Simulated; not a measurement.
Reactions of `C[SiH2]BBr`.

Calculated with an electronic-structure code (gas phase, PBE0-D4/def2-TZVP geometries, no zero-point term in ΔE). CCSD(T)/CBS is the MP2 limit (def2-TZVPP, def2-QZVPP) plus CCSD(T) − MP2 in def2-TZVPP, frozen cores. This one scheme is used for every species. No spin–orbit coupling; open shells (•) take unrestricted orbitals. For Br outer-core shells are correlated without core-valence functions, which leaves a few kJ/mol of doubt a bond. Scalar relativity is left out up to krypton. Each species was taken in one conformer, which may not be the lowest. Close contacts that the SMILES don't draw, and that count in the energies: Br···B 2.29 Å in `[SiH3]BCBr`.

```tsv
reaction	CCSD/CBS(def2) (kcal/mol)	HF/CBS(def2) (kcal/mol)
`C[SiH2]BBr` + `[CH3][Al]([NH2])[OH]` → `CB[SiH2]C` + `[NH2][Al]([OH])[Br]`	-17.1	-21.4
`C[SiH2]BBr` → `[SiH3]BCBr`	29.9	32.9
`C[SiH2]BBr` + `CB(C)CO` → `OCBBr` + `C[SiH2]B(C)C`	0.6	1.1
`C[SiH2]BBr` + NH₃ → `C[SiH2]BN` + HBr	-11.5	-12.5
`C[SiH2]BBr` + CH₃NH₂ → `CNBBr` + `C[SiH3]`	-39.8	-42.2
`C[SiH2]BBr` + HCl → `Cl[SiH2]BBr` + CH₄	-24.0	-26.7
`C[SiH2]BBr` + `F[SiH2]S[SiH2]Cl` → `Cl[SiH2]BBr` + `C[SiH2]S[SiH2]F`	-0.8	-1.6
`C[SiH2]BBr` + `NCF` → `C[SiH2]NCF` + `BBr`	-14.6	-17.7
`C[SiH2]BBr` + `C#CS` → `C#CSB[SiH2]C` + HBr	8.3	22.8
`C[SiH2]BBr` → `[BH]Br`• + `C[SiH2]`•	88.6	64.7
```

Question: Give the CCSD(T)/CBS values in the same order. (Best estimate.)

Answer: The calculation gave: -16.2, 29.0, 0.5, -11.4, -39.7, -23.8, -0.6, -14.2, 4.5, 90.2 kcal/mol.

Largest T1 diagnostic: 0.013, for `C#CSB[SiH2]C`.

Wall times of runs on species here (2 to 16 atoms): PBE0-D4/def2-TZVPP single point (26 runs), 0.2 to 7 s each; PBE0-D4/def2-TZVP vibrational analysis (20 runs), 1.5 s to 4.9 min each. They ran on 2 to 4 threads of various AMD EPYC, Arm Neoverse and Intel Xeon processors (where recorded). Some hosts were shared with other jobs. The program was a development build.
